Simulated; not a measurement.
Starting geometry of a relaxation: CH3OSi (charge +1), drawn as C1=[SiH][OH+]1.

```xyz
6

Si     0.8971    -0.0366     0.0309
O     -0.5717    -0.7375    -0.0492
C     -0.5196     0.7512     0.0104
H      2.3658    -0.0876     0.0818
H     -1.1238    -1.5840    -0.1019
H     -1.0479     1.6946     0.0280
```
Charge +1, spin multiplicity 1.

Problem. Where does a relaxation with PBE/def2-TZVP, restricted take it?

Solution. After 38 energy evaluations the energy has fallen by 43.3 kcal/mol and it rearranges. Against the intended bonding: No longer counted as bonds: O2–C3 (1.49 → 2.96 Å). The end point (C1): minimum.

Final geometry:
```xyz
6

Si     0.5257    -0.1095    -0.0840
O     -0.0907    -1.5862    -0.0770
C     -0.4282     1.3223     0.3306
H      1.9934     0.0203     0.0459
H     -1.0308    -1.8359    -0.1491
H     -0.9694     2.1891    -0.0663
```

Another start of this set ends 67.6 kcal/mol lower at this level (bonds 3 C–H, 1 C–Si, 1 O–Si; C3v). The run left the plane of its flat start without a push: numerical noise or an electronic solution of lower symmetry broke it. Bonds are judged by distance (1.2 times the sum of covalent radii, 1.32 for bridging hydrogen, 1.5 where pieces are held stiffly; atoms across a flat four-ring of two O, N, S or halogen bridges, and doubly bridged s-block atoms, are not joined).
